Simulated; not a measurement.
A set of 12 reactions (redistribution), with CCSD(T)/CBS values in kJ/mol:

```csv
reaction,ΔE
`CC(C)O[SiH](F)F` + `C[SiH2]BS` → `C[SiH2][SiH](F)F` + `CC(C)OBS`,-3.4
`O[SiH]([SiH3])Cl` + `CN[SiH](N)F` → `CN[SiH]([SiH3])Cl` + `N[SiH](O)F`,-9.1
`[F][In]([SH])[Br]` + `NBCN` → `[NH2][In]([F])[SH]` + `NBCBr`,64.2
`[NH2][Ga]([F])[Cl]` + `[F][SnH]([SH])[Cl]` → `[F][Ga]([SH])[Cl]` + `[NH2][SnH]([F])[Cl]`,10.4
`[CH2]1[AlH][S]1` + `[SiH3]C(Cl)(Cl)[TeH]` → `[Cl][Al]1[CH2][S]1` + `[SiH3]C(Cl)[TeH]`,-228.2
`O[SiH2][SiH2]P` + `FC[SiH2][AlH][Cl]` → `O[SiH2][SiH2]CF` + `P[SiH2][AlH][Cl]`,27.4
`[CH3][Al]([SiH3])[Br]` + `CBC(Cl)Br` → `[CH3][Al]([Br])[Br]` + `CBC([SiH3])Cl`,-212.3
`BB(C)F` + `C[CH2][SnH2][F]` → `BB(C)C` + `F[CH2][SnH2][F]`,202.4
`[SiH3]/C=[CH]\[GaH2]` + `[CH3][In]([OH])[F]` → `[CH3][In]([OH])[GaH2]` + `F/C=C/[SiH3]`,71.5
`C=C[SiH2]N[SiH2]O` + `[SiH3][SiH2]S` → `C=C[SiH2][SiH2]S` + `O[SiH2]N[SiH3]`,2.3
`N[SiH](S)CCl` + `[CH3][AlH][CH3]` → `N[SiH2]S` + `[CH3][Al]([CH3])[CH2]Cl`,-6.5
`[CH3][AlH][SiH2]Cl` + `OC(O)[SiH3]` → `OC([SiH3])[SiH2]Cl` + `[CH3][AlH][OH]`,-199.8
```

Gas-phase electronic energies from the program, PBE0-D4/def2-TZVP geometries. CCSD(T)/CBS adds triple-zeta CCSD(T) − MP2 to the extrapolated MP2 energy (def2 sets, frozen cores). This one scheme is used for every species. Double bonds are as drawn, so ΔE can hold a change between cis and trans. DFT in def2-TZVPP. B3LYP here is the variant with VWN-RPA as its local correlation; programs differ in this. def2 core potentials past Kr. For Br, Ga, In, Sn, Te outer-core shells are correlated without core-valence functions, which leaves a few kJ/mol of doubt a bond. Scalar relativity is left out up to krypton. Each species was taken in one conformer, which may not be the lowest. Close contacts that the SMILES don't draw, and that count in the energies: Al···F 2.02 Å in `FC[SiH2][AlH][Cl]`; Br···B 2.46 Å in `CBC(Cl)Br`; Cl···Al 2.50 Å in `[CH3][Al]([CH3])[CH2]Cl`.

**Question.** Give the mean, mean absolute and largest difference (level minus CCSD(T)/CBS, kJ/mol) for: PBE-D4, r2SCAN-D4, PBE0-D4, B3LYP-D4, ωB97M-V, r2SCAN, PBE0, MP2/def2-TZVPP, SCS-MP2/def2-TZVPP, CCSD/def2-TZVPP, HF/def2-QZVPP, MP2/def2-QZVPP, HF/CBS(def2), CCSD/CBS(def2). (Best estimate.)

**Answer.** The program gave:
| level | mean | mean absolute | largest |
| --- | --- | --- | --- |
| PBE-D4 | -0.4 | 11.4 | 28.3 |
| r2SCAN-D4 | -2.0 | 4.9 | -14.9 |
| PBE0-D4 | -0.6 | 8.0 | -21.5 |
| B3LYP-D4 | -1.9 | 5.7 | -19.1 |
| ωB97M-V | -1.7 | 4.1 | -14.4 |
| r2SCAN | -2.2 | 5.4 | -16.1 |
| PBE0 | -1.4 | 9.6 | -26.1 |
| MP2/def2-TZVPP | -1.2 | 3.4 | -13.4 |
| SCS-MP2/def2-TZVPP | -1.2 | 2.3 | -6.5 |
| CCSD/def2-TZVPP | -1.1 | 3.2 | -10.4 |
| HF/def2-QZVPP | -3.2 | 12.6 | 33.8 |
| MP2/def2-QZVPP | -0.9 | 4.2 | -16.3 |
| HF/CBS(def2) | -3.1 | 12.6 | 33.9 |
| CCSD/CBS(def2) | -0.7 | 2.4 | -6.0 |

The largest T1 diagnostic in the set is 0.016, for `[CH3][In]([OH])[F]` (customary mark 0.02).

CCSD(T)/CBS is a level of theory with its own doubt, and the functionals carry their triple-zeta basis error, so these figures describe this set and don't rank the functionals.

Wall-clock times of runs on species here (5 to 15 atoms): PBE-D4/def2-TZVPP single point (48 runs), 0.95 to 19 s each on 2 to 4 threads, plus one NVIDIA H100 GPU for 3 of the runs; B3LYP-D4/def2-TZVPP single point (48 runs), 1.8 to 24 s each on 2 to 4 threads, plus one NVIDIA H100 GPU for 3 of the runs; B97M-V/def2-TZVPP single point (33 runs), 3 to 23 s each on 2 to 4 threads; CCSD(T)/def2-QZVPP single point (3 runs), 6.5 to 19 s each on one NVIDIA H100 GPU, with 2 threads; PBE0-D4/def2-TZVP relaxation (48 runs), 9.5 s to 7.7 min each on 2 to 4 threads, plus one NVIDIA H100 GPU for 4 of the runs; PBE0-D4/def2-TZVP vibrational analysis (33 runs), 46 s to 6.6 min each on 2 to 4 threads, plus one NVIDIA H100 GPU for one of the runs. They ran on various AMD EPYC, Arm Neoverse and Intel Xeon processors (where recorded). Some hosts and some GPUs were shared with other jobs. The program was a development build.
